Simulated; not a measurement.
Species: Ir4+. Configuration: [Kr] 4d10 4f14 5p6 5d5 5f2 (not the ground configuration). All-electron calculation, Dirac Kohn-Sham, PBE, spin-unpolarised, spherical densities, finite nucleus; open shells fill j = l - 1/2 first; Fermi nuclear charge, rms radius 5.4032 fm. Program: a radial shooting solver on a logarithmic mesh with Libxc functionals.

Radial electron density D(r) = 4 pi r^2 rho(r):

r (bohr),D(r) (e/bohr)
0.002966,42.10
0.003453,50.22
0.004019,59.19
0.004679,68.78
0.005404,78.11
0.006291,87.75
0.007324,96.52
0.008526,103.7
0.009926,108.5
0.01156,110.6
0.01345,109.6
0.01566,106.3
0.01823,102.0
0.02105,98.64
0.02451,98.18
0.02853,102.6
0.03322,112.1
0.03867,124.7
0.04502,136.3
0.05241,142.0
0.06102,138.9
0.07103,128.3
0.08203,116.9
0.0955,111.1
0.1112,115.7
0.1294,126.3
0.1507,131.7
0.1754,122.5
0.2042,100.7
0.2377,78.96
0.2768,70.47
0.3196,75.45
0.3721,83.23
0.4332,81.16
0.5043,66.70
0.5871,47.22
0.6834,31.34
0.7956,22.27
0.9262,17.95
1.078,14.94
1.245,11.71
1.45,8.038
1.688,4.919
1.965,2.815
2.287,1.631
2.663,1.018
3.1,0.6632
3.609,0.4067
4.201,0.2133
4.852,0.09434
5.648,0.03033
6.576,0.006918
7.655,0.001056
8.912,0.0001017

D(r) has 4 maxima, at r = 0.0118, 0.0537, 0.149, 0.394 bohr, and minima at 0.0232, 0.0963, 0.277 bohr, inside which lie 2.03, 11.08, 29.97 electrons.

Cost: the run behind this took 0.25 s (wall time) on one thread (processor not recorded).
